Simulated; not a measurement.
F2O (SMILES FOF), singlet, geometry from GFN2-xTB.

Input for the program:
Input:
```yaml
crystal:
  periodic: [false, false, false]
  atoms:
    - {symbol: F, position_ang: [0.01888970, 1.09187156, -0.24723650]}
    - {symbol: O, position_ang: [-0.02243225, -0.00276003, 0.56897714]}
    - {symbol: F, position_ang: [0.00105008, -1.08941820, -0.25852096]}
basis:
  gaussian:
    orbitals: pcseg-1.json
hamiltonian:
  xc: pbe0
```
The basis file holds pcseg-1 in the JSON format of the Basis Set Exchange.

Problem. What does this run give for the number of basis functions, total energy?

Solution. 
* **number of basis functions**: 42
* **total energy**: -274.328937 Ha
